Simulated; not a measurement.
Two isomers of C3H7AlO: A = `CO[CH]1[CH2][AlH]1`, B = `C[C]1(C)[O][AlH]1`.

Calculated with an electronic-structure code (gas phase, PBE0-D4/def2-TZVP geometries, no zero-point term in ΔE). CBS: MP2 limit from def2 TZ/QZ plus the TZ coupled-cluster correction, frozen cores. Functionals use def2-TZVPP. B3LYP here is the variant with VWN-RPA as its local correlation; programs differ in this. Each species was taken in one conformer, which may not be the lowest.

Problem. Which isomer does CCSD(T)/CBS put lower? Give the gap. (Best estimate.)

Solution. The calculation gave: B, by 48.0 kcal/mol.

Problem. Give E(B) − E(A) in kcal/mol with B3LYP-D4, CCSD(T)/def2-TZVPP, B3LYP, MP2/def2-TZVPP, CCSD/def2-TZVPP, HF/def2-TZVPP, PBE0-D4. (An estimate is asked.)

Solution. The calculation gave: B3LYP-D4 -46.1, CCSD(T)/def2-TZVPP -47.4, B3LYP -45.4, MP2/def2-TZVPP -49.4, CCSD/def2-TZVPP -46.9, HF/def2-TZVPP -44.4, PBE0-D4 -44.6. None reverses the order clearly.

Largest T1 diagnostic: 0.015.

In def2-TZVPP, CCSD(T) changes the Hartree–Fock value by −3.0 kcal/mol (the triples alone add −0.5 kcal/mol) and MP2 changes it by −4.9 kcal/mol. The D4 term adds −0.7 kcal/mol with B3LYP and −0.4 kcal/mol with PBE0; it sums over pairs of atoms, weighted by their polarisabilities, and B3LYP, whose exchange is more repulsive, gets the larger term.

Wall-clock times of runs on species here (12 atoms): PBE0-D4/def2-TZVPP single point (2 runs), 1.4 to 3.2 s each; B3LYP-D4/def2-TZVPP single point (2 runs), 2 to 5 s each; CCSD(T)/def2-TZVPP single point (2 runs), 49 s to 2.7 min each; PBE0-D4/def2-TZVP vibrational analysis, 2.9 min. They ran on 4 threads of AMD EPYC 9R45 or Arm Neoverse V1. The hosts were shared with other jobs. The program was a development build.
